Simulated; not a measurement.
System: C₃H₅N, charge 0, singlet. C3H5N (SMILES NCC#C).
B3LYP-D3(BJ)/def2-TZVP minimum from the program:
```
C
H 1 1.0927
H 1 1.0927 2 106.13
N 1 1.4655 2 108.28 3 -116.06
H 4 1.0140 1 109.79 2 -64.33
H 4 1.0140 5 106.44 1 118.77
C 1 1.4662 2 109.18 3 117.56
C 7 1.2008 2 151.57 1 -176.31
H 8 1.0622 2 161.71 1 -177.65
```

Atomisation energy term by term, kcal/mol (programs: the program). UHF or UKS for unpaired electrons; spin-orbit terms are left out. Cores are frozen in correlated methods. Rows without X2C or -DK are non-relativistic. CBS(X,Y): correlation extrapolated as X^-3, Hartree-Fock from the larger set. A bracket is a step between two methods taken in the basis named. '+ core + X2C': CCSD(T) terms for core correlation (cc-pwCVTZ) and scalar relativity (cc-pVTZ-DK). Where a partner has so few electrons that a lower coupled-cluster level is exact, that level stands in.

| term | basis | kcal/mol |
|---|---|---|
| Hartree-Fock | cc-pVQZ | 614.46 |
| CCSD correlation | CBS(cc-pVTZ,cc-pVQZ) | 234.89 |
| (T) | CBS(cc-pVTZ,cc-pVQZ) | 16.87 |
| CCSDT(Q) - CCSD(T) | cc-pVDZ | 0.78 |
| core correlation | cc-pwCVTZ | 4.14 |
| scalar relativity | X2C, cc-pVTZ-DK | -0.73 |
| sum: De |  | 870.4 |
